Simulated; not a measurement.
# Telling isomers of C2H3Sn− apart by their spectra

These gas-phase data were calculated for one isomer of C2H3Sn− at PBE0-D3(BJ)/def2-SVPD (harmonic, unscaled wavenumbers; equilibrium rotational constants with average atomic masses):

* rotational constants: 100.4, 2.782, 2.759 GHz
* all wavenumbers above 1500 cm⁻¹: 3020, 2986, 1696, 1564

Candidates:

(1) `C#[C][SnH2-]`, a singlet
(2) `C=[C]=[SnH-]`, a singlet

Task: Assign the data to one candidate and say why.

Result: Candidate (2). No mode falls between 3300 and 3560 cm⁻¹, where the ≡C–H stretch of (1) would stand.

The same quantities for all candidates:

```
     rotational constants (GHz)  wavenumbers above 1500 cm⁻¹  E above the lowest, PBE0-D3(BJ)/def2-SVPD (kcal/mol)
(1)         77.42, 2.677, 2.674       3449, 2063, 1604, 1604                                                   0.0
(2)         100.4, 2.782, 2.759       3020, 2986, 1696, 1564                                                   2.4
```

Each candidate is one conformer. Atoms past krypton carry core potentials. Programs: an electronic-structure code.

Time and hardware: 4 timed runs behind this (inputs of 6 atoms) took 69 s to 5.2 min of wall time each, on one thread of AMD EPYC (Zen 3). Launch command: `dft run input.yaml --threads 1 --pin off --max-ram 2610MiB --events-out events.jsonl --progress --plain --runs-dir runs`. The hosts were shared with other jobs. The program was a development build.
